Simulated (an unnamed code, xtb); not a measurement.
Final energies of [H3O4S]+ (drawn as O=S(O)(O)=[OH+]), multiplicity 1 in kcal/mol relative to the start "torsions set: O3-S2-O4-H7 = 180 deg, O3-S2-O5-H8 = 180 deg", each level at its own relaxed geometry (xtb for GFN2-xTB, else the unnamed code in def2-TZVP; the unnamed code runs restricted). An optimiser finds the nearest stationary point, so a lower structure may exist.

The structure taken as zero, at PBE-D3(BJ)/def2-TZVP:

```xyz
8

O      0.1393    -1.2452    -0.9935
S      0.0155    -0.1381    -0.1102
O     -1.4213     0.3635     0.1831
O      0.7148     1.1774    -0.5374
O      0.5705    -0.3246     1.3248
H     -1.9983     0.3624    -0.6194
H      1.6027     1.0243    -0.9438
H      0.3772    -1.2198     1.6966
```
Charge +1, spin multiplicity 1.

```
start                                                                                                                                          ends at PBE-D3(BJ) as  GFN2-xTB  PBE-D3(BJ)
----------------------------------------------------------  --------------------------------------------------------------------------------------------------------  --------  ----------
torsions set: O3-S2-O4-H7 = 180 deg, O3-S2-O5-H8 = 180 deg                                                                                           same bonds (C3)       0.0         0.0
torsions set: O3-S2-O4-H7 = 180 deg, O3-S2-O5-H8 = -60 deg  same bonds (C1); against the zero: another conformation, H–O–S–O torsions 32/52/54/73/93° against 40/88°      -0.3         1.0
```
